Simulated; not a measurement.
All-electron atom: Al+ in [Ne] 3s1 4f1 (not the ground configuration).

Calculated with a radial shooting solver on a logarithmic mesh with Libxc functionals: Dirac Kohn-Sham, revPBE, spin-unpolarised, spherical densities, finite nucleus; open shells fill j = l - 1/2 first; Fermi nuclear charge, rms radius 3.061 fm.

Energy parts (hartree):
part                      energy
total                 -241.98516
kinetic                242.54580
electron-nucleus      -571.97997
Hartree                105.57743
exchange-correlation   -18.12842

Orbitals (lengths in bohr, moments of r in powers of bohr):
orbital	occ.	eigenvalue (hartree)	<r>	<r^2>	<1/r>	small-component weight
1s1/2	2	-56.19371	0.1201	0.01944	12.64	2.11e-03
2s1/2	2	-4.60866	0.6242	0.4668	2.346	2.88e-04
2p1/2	2	-3.19929	0.5991	0.4554	2.222	2.66e-04
2p3/2	4	-3.18300	0.6012	0.4585	2.212	2.64e-04
3s1/2	1	-0.74259	2.218	5.643	0.6103	4.03e-05
3p1/2	0	-0.50534	2.592	7.793	0.5156	3.12e-05
3p3/2	0	-0.50415	2.597	7.823	0.5144	3.11e-05
3d3/2	0	-0.23440	3.819	17.45	0.3227	1.27e-05
3d5/2	0	-0.23437	3.820	17.45	0.3226	1.27e-05
4s1/2	0	-0.23381	5.730	36.94	0.2335	1.01e-05
4f5/2	1	-0.09194	8.776	85.03	0.1276	3.48e-06
4f7/2	0	-0.09194	8.776	85.04	0.1276	3.48e-06

The highest occupied level is 4f5/2 at -2.502 eV. The configuration is held as typed, so some empty levels lie below it. The electron density at the nucleus is 1503 e/bohr^3. The density falls to 0.001 e/bohr^3 at r = 3.45 bohr.

Time and hardware: the run behind this took 0.1 s (wall time) on one thread (processor not recorded).
